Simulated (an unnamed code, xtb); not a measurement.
One start, two levels: [ZnI2]+ (intended: bonds Zn1–I2, Zn1–I3), all coordinates scaled by 0.88.

```xyz
3

Zn     0.0000     0.0000     0.0000
I     -1.9915    -0.7316    -0.3542
I      1.9915     0.7316     0.3542
```
Charge +1, spin multiplicity 2.

With GFN2-xTB as run in xtb the first stationary point (minimum) lies 2.07 eV below the start; the intended bonds are there; point group D∞h.

### Question
What does PBE0/def2-TZVP with def2 ECPs, unrestricted (unnamed code) give from the same start?

### Answer
The same connectivity: the first stationary point (minimum) lies 1.27 eV below the start; the intended bonds are there; point group D∞h.
Distances (Å): Zn1–I2 2.441, Zn1–I3 2.441; angles (°): I2–Zn1–I3 180.0. Spin–orbit coupling is left out, which matters for heavy atoms. The multiplicity was held at 2; other spin states were not compared, and one may lie lower.
GFN2-xTB: This xTB method has no spin polarisation; the multiplicity only sets the occupations.
PBE0: <S²> = 0.76. Bonds are judged by distance (1.2 times the sum of covalent radii, 1.32 for bridging hydrogen, 1.5 where pieces are held stiffly; atoms across a flat four-ring of two O, N, S or halogen bridges, and doubly bridged s-block atoms, are not joined).
